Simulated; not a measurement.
Correlation energies from several functionals, in hartree. Species: Ar [Ar]; Tc [Kr] 4d5 5s2; Lr+ [Rn] 5f14 7s2. All-electron calculation, non-relativistic Kohn-Sham, r2SCAN, spin-polarised, spherical densities, point nucleus; meta-GGA in the generalised Kohn-Sham scheme. Program: a radial shooting solver on a logarithmic mesh with Libxc functionals. Every spin shell is full or empty, so the densities are truly spherical. Functionals are evaluated on that one density, not self-consistently.

| functional | Ar | Tc | Lr+ |
|---|---|---|---|
| PW92 | -1.4244 | -3.9358 | -11.049 |
| VWN5 | -1.4309 | -3.9538 | -11.092 |
| Wigner | -0.93022 | -2.1779 | -5.5403 |
| Chachiyo | -1.3986 | -3.8766 | -10.939 |
| PBE | -0.70600 | -2.1464 | -6.6585 |
| LYP | -0.75121 | -2.0766 | -5.6806 |
| P86 | -0.80136 | -2.4445 | -7.4539 |
| PW91 | -0.77019 | -2.3255 | -7.1206 |
| AM05 | -1.2945 | -3.6534 | -10.468 |
| OP (B88) | -0.72632 | -2.0015 | -5.5958 |
| TPSS | -0.71040 | -2.1480 | -6.6560 |
| revTPSS | -0.72755 | -2.1785 | -6.7042 |
| SCAN | -0.69140 | -2.1577 | -6.7278 |
| B95 | -0.81696 | -2.5943 | -8.3360 |
| Tao-Mo | -0.65157 | -2.0637 | -6.5401 |

Timing: 3 timed runs behind this took 0.09 to 0.23 s of wall time each, on one thread (processor not recorded).
